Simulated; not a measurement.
Results of a calculation; reference values are marked as such.
Np15+, 78 electrons, occupied as [Xe] 4f14 5d9 6d1 (not the ground configuration).

Level of theory: Dirac Kohn-Sham, exchange-only LDA, spin-unpolarised, spherical densities, finite nucleus; open shells are shared between the two j in proportion to 2j + 1; Fermi nuclear charge, rms radius 5.7436 fm (a radial shooting solver on a logarithmic mesh with Libxc functionals).

Energy parts (hartree):
part                   energy
total             -28769.6454
kinetic            35393.1576
electron-nucleus  -73632.7380
Hartree             9924.0691
exchange            -454.1341

Orbitals (lengths in bohr, moments of r in powers of bohr; <r^-3> diverges for s and p1/2; r(max) is where P^2 peaks; r(90%) holds 90 % of the orbital's charge):
| orbital | occ. | eigenvalue (hartree) | r(90%) | r(max) | <r^4> | <r^-3> | small-component weight |
|---|---|---|---|---|---|---|---|
| 1s1/2 | 2 | -4370.241 | 0.0249 | 0.007979 | 1.857e-07 | - | 1.30e-01 |
| 2s1/2 | 2 | -827.7977 | 0.0881 | 0.04781 | 0.00002505 | - | 3.08e-02 |
| 2p1/2 | 2 | -799.9844 | 0.0762 | 0.03398 | 0.00001424 | - | 3.10e-02 |
| 2p3/2 | 4 | -651.7164 | 0.0899 | 0.04304 | 0.00002736 | 36730 | 2.61e-02 |
| 3s1/2 | 2 | -217.1373 | 0.214 | 0.1350 | 0.0008901 | - | 1.06e-02 |
| 3p1/2 | 2 | -204.2482 | 0.206 | 0.1248 | 0.0007513 | - | 1.06e-02 |
| 3p3/2 | 4 | -169.9876 | 0.232 | 0.1428 | 0.001209 | 9152 | 9.12e-03 |
| 3d3/2 | 4 | -149.2330 | 0.207 | 0.1096 | 0.0007624 | 1632 | 9.02e-03 |
| 3d5/2 | 6 | -142.3148 | 0.214 | 0.1144 | 0.0008731 | 1248 | 8.66e-03 |
| 4s1/2 | 2 | -62.93958 | 0.451 | 0.3000 | 0.01792 | - | 3.87e-03 |
| 4p1/2 | 2 | -57.07306 | 0.453 | 0.2956 | 0.01813 | - | 3.78e-03 |
| 4p3/2 | 4 | -48.05707 | 0.504 | 0.3305 | 0.02789 | 2436 | 3.22e-03 |
| 4d3/2 | 4 | -38.62114 | 0.511 | 0.3178 | 0.02895 | 409.1 | 3.01e-03 |
| 4d5/2 | 6 | -36.96403 | 0.526 | 0.3278 | 0.03257 | 304.3 | 2.88e-03 |
| 4f5/2 | 6 | -24.55311 | 0.531 | 0.2774 | 0.03346 | 75.87 | 2.54e-03 |
| 4f7/2 | 8 | -24.11503 | 0.538 | 0.2817 | 0.03539 | 70.93 | 2.48e-03 |
| 5s1/2 | 2 | -21.39369 | 0.908 | 0.6180 | 0.2990 | - | 1.30e-03 |
| 5p1/2 | 2 | -19.04870 | 0.944 | 0.6336 | 0.3482 | - | 1.21e-03 |
| 5p3/2 | 4 | -16.76256 | 1.04 | 0.7026 | 0.5172 | 622.9 | 1.03e-03 |
| 5d3/2 | 3.6 | -13.21963 | 1.15 | 0.7488 | 0.7482 | 92.00 | 8.71e-04 |
| 5d5/2 | 5.4 | -12.85066 | 1.18 | 0.7697 | 0.8281 | 68.40 | 8.34e-04 |
| 6s1/2 | 0 | -9.90552 | 1.69 | 1.201 | 3.647 | - | 4.84e-04 |
| 6p1/2 | 0 | -8.99274 | 1.78 | 1.261 | 4.495 | - | 4.46e-04 |
| 6p3/2 | 0 | -8.27966 | 1.92 | 1.376 | 6.127 | 200.3 | 4.00e-04 |
| 6d3/2 | 0.4 | -6.89302 | 2.15 | 1.531 | 9.451 | 30.14 | 3.42e-04 |
| 6d5/2 | 0.6 | -6.77114 | 2.19 | 1.563 | 10.16 | 22.81 | 3.33e-04 |

The highest occupied level is 6d5/2 at -184.25 eV. The configuration is held as typed, so some empty levels lie below it. The density falls to 0.001 e/bohr^3 at r = 2.59 bohr. Summed over all electrons, <r^2> = 18.60 bohr^2, which gives a Langevin (diamagnetic) susceptibility term of -14.7 x 10^-6 cm^3/mol. The electron density at the nucleus is 6.722e+06 e/bohr^3.

The calculation behind this needed 0.13 s of wall time on one thread (processor not recorded).
